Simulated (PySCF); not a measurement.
**Heavy-atom effects in Mo(C6H5F)(CO)3, C₉H₅FMoO₃**

Geometry:
```
atom   x (Å)   y (Å)   z (Å)
 Mo1  -0.015   0.035  -0.687
  C2   1.275  -0.489   1.181
  F3   2.528  -0.913   1.220
  C4   1.027   0.902   1.229
  C5  -0.322   1.341   1.188
  C6  -1.393   0.411   1.169
  C7  -1.103  -0.972   1.082
  C8   0.238  -1.443   1.122
  H9   1.863   1.598   1.281
 H10  -0.533   2.412   1.200
 H11  -2.425   0.761   1.154
 H12  -1.918  -1.694   1.011
 H13   0.481  -2.505   1.095
 C14   1.554  -0.346  -1.825
 O15   2.492  -0.570  -2.452
 C16  -0.364   1.605  -1.830
 O17  -0.571   2.541  -2.467
 C18  -1.110  -1.021  -1.944
 O19  -1.767  -1.658  -2.643
```

[PySCF 2.14 with density-fitted X2C routines: GIAO shieldings; PBE0/pcSseg-1 (x2c-TZVPall-2c with s functions decontracted on Mo), no solvent, Gaussian nuclear model, structure from PBE0-D3(BJ)/def2-SVP]

Equivalent atoms are averaged.

Isotropic shieldings, scalar-relativistic X2C:
```tsv
atoms	σ (ppm)
Mo1	1506
F3	305.3
O15/O17/O19	-93.9
C2	31.0
C4/C8	104.9
C5/C7	86.4
C6	98.7
C14/C16/C18	-50.1
H9/H13	26.16
H10/H12	25.89
H11	26.65
```

(1) What does spin–orbit coupling add to each value?

(2) How much does spin–orbit coupling lower the total energy, and what happens to the HOMO–LUMO gap?

Results:

(1) 
```
      atoms  place against the nearest atom past Zn  spin change  σ, full (ppm)
        Mo1                                  itself         +444           1949
         F3                            2 bonds away         +0.8          306.1
O15/O17/O19                            2 bonds away         +1.2          -92.7
         C2                                  bonded         +0.8           31.8
      C4/C8                                  bonded         +0.7          105.6
      C5/C7                                  bonded         +0.3           86.7
         C6                                  bonded         +0.5           99.2
C14/C16/C18                                  bonded         +6.0          -44.1
     H9/H13                            2 bonds away        -0.07          26.09
    H10/H12                            2 bonds away        -0.03          25.87
        H11                            2 bonds away        -0.04          26.61
```

Spin change: spin–orbit X2C less spin-free X2C; at a heavy nucleus it also holds the spin-dependent field terms, which shield all compounds of the element alike (a few ppm at F already). Among H and C the largest spin change is at C14/C16/C18 (bonded): shielded by 6.0 ppm, so its chemical shift falls against a spin-free estimate.

(2) With screened-nuclear spin–orbit coupling the energy falls by 7.2 eV, nearly all of it in the cores of the heavy atoms; the gap goes from 4.61 to 4.60 eV.

Run times: of two timed runs behind this (inputs of 19 atoms), the shorter needed 2.2 min of wall time and the longer 6.5 min, on one thread of AMD EPYC 9R45. The hosts were shared with other jobs.
